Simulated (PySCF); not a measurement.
```xyz
3
charge 0 multiplicity 1, angstrom
Th   -0.2059    0.0000   -0.2178
N    -1.7540    0.0000    0.7031
Cl    2.0658    0.0000    1.1593
```

Method: PySCF, PBE0, basis Th Stuttgart RSC 1997 with ECP60, N def2-SVP, Cl def2-SVP (scalar-relativistic core potentials, no spin–orbit coupling, density fitting).

This geometry of ClThN is a stationary point at this level.

(1) What is the point group?

(2) Is it a minimum?

(3) List the harmonic modes with their infrared intensities.

(4) What are the dipole moment and the gap between the highest occupied and lowest empty levels?

## Answers

(1) Cs.

(2) Yes: all harmonic wavenumbers are real.

(3) 
```tsv
symmetry	ω (cm⁻¹)	IR (km/mol)
a'	116	40.6
a'	308	71.7
a'	1010	149
```

(4) 7.28 D and 3.12 eV.

This need not be the most stable arrangement of these atoms. With an element this heavy the missing spin–orbit coupling can shift these numbers.

Time and hardware: the PySCF run behind this (3 atoms in its input) took 42 s (wall time) on 4 threads (processor not recorded).
